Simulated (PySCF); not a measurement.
Intended: H$_{3}$B$_{3}$O$_{3}$, charge +1, doublet, geometry from GFN2-xTB (a state made from the parent by changing its charge; the spin is typed, not shown lowest), B3LYP/6-31G, IEF-PCM(water) run with PySCF.

Here is a job for PySCF.
```python
from pyscf import gto, scf, dft, solvent

mol = gto.Mole()
mol.atom = '''
    B    -0.63835691    1.21132579    0.25437651
    O    -1.33908631    0.02770847    0.22171625
    B    -0.68035251   -1.10644262   -0.02640470
    O     0.63402966   -1.17432690   -0.24907972
    B     1.37415650   -0.01471077   -0.22581989
    O     0.66784538    1.08610255    0.02591929
    H    -1.20413800    2.21610985    0.47129172
    H    -1.30591597   -2.12378300   -0.05068302
    H     2.53050870   -0.05906176   -0.41981485
'''
mol.basis = '6-31g'
mol.charge = 1
mol.spin = 1
mol.verbose = 4
mol.build()

mf = dft.UKS(mol)
mf.xc = 'b3lyp'
mf.PCM()
mf.kernel()
```

The log (banner, timings and long lists left out):

```
PySCF version 2.14.0

[INPUT] verbose = 4
[INPUT] num. atoms = 9
[INPUT] num. electrons = 41
[INPUT] charge = 1
[INPUT] spin (= nelec alpha-beta = 2S) = 1
[INPUT] symmetry False subgroup None
[INPUT] Mole.unit = angstrom
[INPUT] Symbol           X                Y                Z      unit          X                Y                Z       unit  Magmom
[INPUT]  1 B     -0.638356910000   1.211325790000   0.254376510000 AA   -1.206319729624   2.289073990722   0.480701936423 Bohr   0.0
[INPUT]  2 O     -1.339086310000   0.027708470000   0.221716250000 AA   -2.530506383054   0.052361419631   0.418982989866 Bohr   0.0
[INPUT]  3 B     -0.680352510000  -1.106442620000  -0.026404700000 AA   -1.285679912060  -2.090873524346  -0.049897651401 Bohr   0.0
[INPUT]  4 O      0.634029660000  -1.174326900000  -0.249079720000 AA    1.198142412251  -2.219156221710  -0.470692453983 Bohr   0.0
[INPUT]  5 B      1.374156500000  -0.014710770000  -0.225819890000 AA    2.596779437291  -0.027799326381  -0.426737745579 Bohr   0.0
[INPUT]  6 O      0.667845380000   1.086102550000   0.025919290000 AA    1.262044861756   2.052436362692   0.048980359443 Bohr   0.0
[INPUT]  7 H     -1.204138000000   2.216109850000   0.471291720000 AA   -2.275491036182   4.187840678451   0.890612275575 Bohr   0.0
[INPUT]  8 H     -1.305915970000  -2.123783000000  -0.050683020000 AA   -2.467823524996  -4.013368218007  -0.095777026966 Bohr   0.0
[INPUT]  9 H      2.530508700000  -0.059061760000  -0.419814850000 AA    4.781968398829  -0.111610550835  -0.793335089525 Bohr   0.0

nuclear repulsion = 205.348960160412
number of shells = 36
number of NR pGTOs = 144
number of NR cGTOs = 60
basis = 6-31g
ecp = {}

******** <class 'pyscf.dft.uks.UKS'> ********
method = UKS
initial guess = minao
damping factor = 0
level_shift factor = 0
DIIS = <class 'pyscf.scf.diis.CDIIS'>
diis_start_cycle = 1
diis_space = 8
diis_damp = 0
SCF conv_tol = 1e-09
SCF conv_tol_grad = None
SCF max_cycles = 50
direct_scf = True
direct_scf_tol = 1e-13
number electrons alpha = 21  beta = 20
XC library pyscf.dft.libxc version 7.1.2
    S. Lehtola, C. Steigemann, M. J. T. Oliveira, and M. A. L. Marques,  SoftwareX 7, 1–5 (2018)
XC functionals = b3lyp
    P. J. Stephens, F. J. Devlin, C. F. Chabalowski, and M. J. Frisch,  J. Phys. Chem. 98, 11623 (1994)
radial grids:
    Treutler-Ahlrichs [JCP 102, 346 (1995); DOI:10.1063/1.469408] (M4) radial grids

becke partition: Becke, JCP 88, 2547 (1988); DOI:10.1063/1.454033
pruning grids: <function nwchem_prune>
grids dens level: 3
symmetrized grids: False
atomic radii adjust function: <function treutler_atomic_radii_adjust>
small_rho_cutoff = 0
Set gradient conv threshold to 3.16228e-05
tot grids = 113808
init E= -303.276370352642

cycle= 1 E= -301.5899614804  delta_E= 1.69  |g|= 0.643  |ddm|= 2.23
cycle= 2 E= -301.219627534756  delta_E= 0.37  |g|= 1.16  |ddm|= 1.19
cycle= 3 E= -301.75747580496  delta_E= -0.538  |g|= 0.153  |ddm|= 0.816
cycle= 4 E= -301.763267529544  delta_E= -0.00579  |g|= 0.112  |ddm|= 0.212
cycle= 5 E= -301.76901022432  delta_E= -0.00574  |g|= 0.0139  |ddm|= 0.0926
cycle= 6 E= -301.769109272357  delta_E= -9.9e-05  |g|= 0.00628  |ddm|= 0.0156
cycle= 7 E= -301.769135652787  delta_E= -2.64e-05  |g|= 0.0011  |ddm|= 0.00977
cycle= 8 E= -301.769136541261  delta_E= -8.88e-07  |g|= 0.000583  |ddm|= 0.0022
cycle= 9 E= -301.7691368356  delta_E= -2.94e-07  |g|= 0.000116  |ddm|= 0.0011
cycle= 10 E= -301.769136846672  delta_E= -1.11e-08  |g|= 4.49e-05  |ddm|= 0.000209
cycle= 11 E= -301.769136846912  delta_E= -2.4e-10  |g|= 4.61e-05  |ddm|= 6.27e-05
cycle= 12 E= -301.769136847788  delta_E= -8.76e-10  |g|= 7.73e-06  |ddm|= 4.21e-05
Extra cycle  E= -301.769136847684  delta_E= 1.05e-10  |g|= 1.72e-05  |ddm|= 2.02e-05
converged SCF energy = -301.769136847684  <S^2> = 0.7539772  2S+1 = 2.0039733
```

Q: Why isn't this the intended calculation, and what should change?

A: mf.PCM() returns a new object, which wasn't kept. The run ends without an error, but with the wrong result: -301.76914 Eh against -301.86043 Eh for the correct input (57.29 kcal/mol). Mend: mf = mf.PCM().
```diff
 mf.xc = 'b3lyp'
-mf.PCM()
+mf = mf.PCM()
+mf.with_solvent.method = 'IEF-PCM'
+mf.with_solvent.eps = 78.3553
 mf.kernel()
```
